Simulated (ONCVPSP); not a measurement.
nickel: ONCV pseudisation with LDA (Perdew-Wang 92), scalar-relativistic reference atom.

ONCVPSP 4.0.1 input, shortened (lines: element, Z, core and valence counts, functional; n l f; lmax; l rc ep ncon nbas qcut; lloc lpopt rc5 dvloc0; l nproj debl; icmod fcfact rcfact), LDA (Perdew-Wang 92), scalar-relativistic:

```
  Ni 28.00    5    1  -001012      upf
    1    0    2.00
    2    0    2.00
    2    1    6.00
    3    0    2.00
    3    1    6.00
    3    2    8.00
    2
    0    1.10    0.30    3    7    6.90
    1    1.10    0.07    3    6    6.50
    2    1.45    0.00    5   10   11.50
    4    3    0.75    1.00
    0    2    1.60
    1    2    2.10
    2    2    2.30
    2    0.65    0.85
```

Problem. Does this generation succeed?

Solution. No. ONCVPSP 4.0.1 stopped with "ERROR pspot: first pseudo wave function has node, program will stop": the optimised pseudo-wave of the first projector has a node, so the radial equation cannot be inverted for a potential. It happened in the s channel.

Run time: the ONCVPSP run behind this lasted 0.3 s of wall time on one thread (processor not recorded).
